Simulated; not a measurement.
Born–Oppenheimer molecular dynamics of CH6BClSi (10 atoms, charge 0, multiplicity 1). It goes on from the last frame of an earlier run, with new velocities.

The calculation used an electronic-structure code, RKS B3LYP/STO-3G.

- ensemble: NVT, Nosé–Hoover chain
- time step: 0.5 fs
- steps asked: 150
- set temperature: 300 K
- thermostat: time constant 3 fs, chain length 1
- seed: 542015

Frames 1 fs apart, positions in Å.

Velocities at 35.0 fs (Å/ps):

```
C -1.14 -2.44 -5.80
B -5.16 4.09 -2.16
Si -0.59 -0.80 0.56
Cl 2.12 1.80 0.86
H 8.99 -19.70 -1.15
H -23.01 -3.16 -33.22
H 9.36 14.96 6.71
H 11.27 -9.90 4.95
H -6.16 -9.51 33.43
H 10.23 -28.37 35.87
```

```xyz
10
Properties=species:S:1:pos:R:3 time_fs=35.0 energy_less_start_eV=-0.280 T=379
C 1.115 0.770 -1.130
B 0.285 -0.410 -0.464
Si 0.310 -0.713 1.475
Cl -0.761 -1.268 -1.587
H 2.173 0.703 -0.854
H 0.760 1.747 -0.798
H 1.020 0.717 -2.242
H -0.292 0.419 2.136
H 1.712 -0.509 1.776
H -0.313 -1.889 2.004
10
Properties=species:S:1:pos:R:3 time_fs=36.0 energy_less_start_eV=-0.294 T=371
C 1.113 0.767 -1.136
B 0.280 -0.406 -0.466
Si 0.309 -0.714 1.476
Cl -0.759 -1.267 -1.586
H 2.182 0.684 -0.855
H 0.736 1.746 -0.830
H 1.030 0.733 -2.233
H -0.283 0.410 2.140
H 1.706 -0.522 1.811
H -0.302 -1.918 2.039
10
Properties=species:S:1:pos:R:3 time_fs=37.0 energy_less_start_eV=-0.257 T=301
C 1.113 0.764 -1.142
B 0.275 -0.401 -0.468
Si 0.309 -0.715 1.476
Cl -0.758 -1.265 -1.585
H 2.189 0.669 -0.856
H 0.714 1.748 -0.857
H 1.042 0.748 -2.224
H -0.278 0.403 2.144
H 1.700 -0.539 1.846
H -0.287 -1.944 2.070
10
Properties=species:S:1:pos:R:3 time_fs=38.0 energy_less_start_eV=-0.212 T=230
C 1.112 0.760 -1.147
B 0.271 -0.395 -0.469
Si 0.309 -0.715 1.477
Cl -0.756 -1.264 -1.585
H 2.190 0.659 -0.858
H 0.695 1.751 -0.877
H 1.054 0.760 -2.221
H -0.278 0.401 2.149
H 1.694 -0.560 1.880
H -0.269 -1.961 2.093
10
Properties=species:S:1:pos:R:3 time_fs=39.0 energy_less_start_eV=-0.198 T=204
C 1.112 0.757 -1.152
B 0.267 -0.389 -0.470
Si 0.309 -0.716 1.478
Cl -0.755 -1.264 -1.585
H 2.185 0.655 -0.860
H 0.682 1.753 -0.892
H 1.065 0.769 -2.228
H -0.284 0.401 2.153
H 1.689 -0.583 1.913
H -0.246 -1.968 2.107
10
Properties=species:S:1:pos:R:3 time_fs=40.0 energy_less_start_eV=-0.215 T=223
C 1.113 0.754 -1.155
B 0.264 -0.383 -0.471
Si 0.309 -0.718 1.480
Cl -0.755 -1.263 -1.585
H 2.174 0.657 -0.862
H 0.675 1.752 -0.902
H 1.077 0.772 -2.244
H -0.294 0.404 2.158
H 1.683 -0.610 1.943
H -0.220 -1.964 2.112
10
Properties=species:S:1:pos:R:3 time_fs=41.0 energy_less_start_eV=-0.234 T=257
C 1.113 0.752 -1.159
B 0.261 -0.375 -0.471
Si 0.309 -0.719 1.481
Cl -0.754 -1.263 -1.585
H 2.161 0.665 -0.861
H 0.674 1.747 -0.906
H 1.088 0.770 -2.265
H -0.307 0.408 2.161
H 1.676 -0.638 1.971
H -0.191 -1.953 2.108
10
Properties=species:S:1:pos:R:3 time_fs=42.0 energy_less_start_eV=-0.231 T=281
C 1.113 0.750 -1.163
B 0.258 -0.368 -0.471
Si 0.309 -0.721 1.484
Cl -0.754 -1.263 -1.585
H 2.151 0.679 -0.857
H 0.680 1.739 -0.905
H 1.100 0.763 -2.285
H -0.324 0.410 2.163
H 1.669 -0.668 1.997
H -0.163 -1.936 2.097
10
Properties=species:S:1:pos:R:3 time_fs=43.0 energy_less_start_eV=-0.206 T=290
C 1.112 0.748 -1.169
B 0.256 -0.360 -0.470
Si 0.310 -0.722 1.487
Cl -0.754 -1.264 -1.586
H 2.146 0.698 -0.849
H 0.692 1.730 -0.901
H 1.111 0.750 -2.298
H -0.342 0.409 2.162
H 1.662 -0.699 2.020
H -0.137 -1.920 2.080
10
Properties=species:S:1:pos:R:3 time_fs=44.0 energy_less_start_eV=-0.178 T=300
C 1.112 0.747 -1.176
B 0.254 -0.351 -0.470
Si 0.311 -0.723 1.490
Cl -0.754 -1.264 -1.587
H 2.148 0.722 -0.837
H 0.706 1.722 -0.892
H 1.121 0.732 -2.301
H -0.361 0.404 2.158
H 1.654 -0.729 2.040
H -0.119 -1.911 2.062
10
Properties=species:S:1:pos:R:3 time_fs=45.0 energy_less_start_eV=-0.169 T=329
C 1.111 0.746 -1.184
B 0.252 -0.342 -0.469
Si 0.312 -0.723 1.493
Cl -0.755 -1.265 -1.588
H 2.154 0.747 -0.822
H 0.721 1.720 -0.881
H 1.131 0.711 -2.295
H -0.380 0.393 2.151
H 1.648 -0.757 2.056
H -0.112 -1.917 2.042
10
Properties=species:S:1:pos:R:3 time_fs=46.0 energy_less_start_eV=-0.173 T=367
C 1.111 0.745 -1.193
B 0.250 -0.333 -0.467
Si 0.314 -0.723 1.497
Cl -0.756 -1.266 -1.589
H 2.160 0.774 -0.806
H 0.735 1.722 -0.870
H 1.139 0.688 -2.282
H -0.399 0.376 2.141
H 1.643 -0.781 2.068
H -0.117 -1.939 2.023
```

Of the whole run (75 fs, mean temperature of the second half 297 K): The conserved energy stayed within 0.26 meV per atom of its start (net change -0.19 meV per atom), so the integration is sound. A run of 0.075 ps of so small a system gives no equilibrium averages. Limits of this set-up: minimal basis.

Time of the run: 4.1 min on 1 thread of Arm Neoverse V2, with other jobs on the host, peak memory 0.09 GiB.
